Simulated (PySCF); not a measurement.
Someone meant to run MP2/STO-3G (PySCF) on C$_{6}$H$_{13}$O$_{2}$, charge +1, singlet, geometry from GFN2-xTB.

PySCF was given this input:
```python
from pyscf import gto, scf, mp

mol = gto.Mole()
mol.atom = '''
    C     3.609828   -0.860148   -0.335829
    C     2.623783    0.281342   -0.121173
    C     1.191284   -0.176313   -0.399835
    C     0.208392    0.973416   -0.190404
    O    -1.131496    0.564283   -0.553356
    C    -1.923768    0.014316    0.253893
    C    -3.252125   -0.392928   -0.243768
    O    -1.566697   -0.171734    1.487098
    H     3.565595   -1.219671   -1.360530
    H     4.621576   -0.519565   -0.137555
    H     3.392357   -1.690098    0.331793
    H     2.698620    0.639774    0.906734
    H     2.876293    1.108949   -0.785003
    H     0.938869   -1.002378    0.268560
    H     1.115524   -0.530330   -1.429148
    H     0.433464    1.798318   -0.868461
    H     0.223630    1.318085    0.845922
    H    -3.398787   -1.466254   -0.106966
    H    -3.354698   -0.151833   -1.298971
    H    -4.041186    0.114100    0.315338
    H    -2.230077   -0.577606    2.071048
'''
mol.basis = 'sto-3g'
mol.charge = 1
mol.spin = 0
mol.verbose = 3
mol.build()

mf = scf.RHF(mol)
mf.kernel()

pt = mp.MP2(mf, frozen=16)
pt.kernel()
print('E(MP2) = %.10f' % pt.e_tot)
```

The log (banner, timings and long lists left out):

```
converged SCF energy = -379.544398612985
E(RMP2) = -379.767831579642  E_corr = -0.223432966656961
E(SCS-RMP2) = -379.786118359363  E_corr = -0.241719746378433
E(MP2) = -379.7678315796
```

Why isn't this the intended calculation, and what should change?

In PySCF, frozen counts orbitals, but the input gives the number of core electrons (16), so valence orbitals are frozen along with the 1s cores. The run ends without an error, but with the wrong result: -379.76783 Eh against -379.95206 Eh for the correct input (115.6 kcal/mol). Signs: MP2 correlation energy -0.2234 Eh in place of -0.4077 Eh. Mend: give the number of core orbitals, or none as in the mended run.
```diff
-pt = mp.MP2(mf, frozen=16)
+pt = mp.MP2(mf)
 pt.kernel()
```
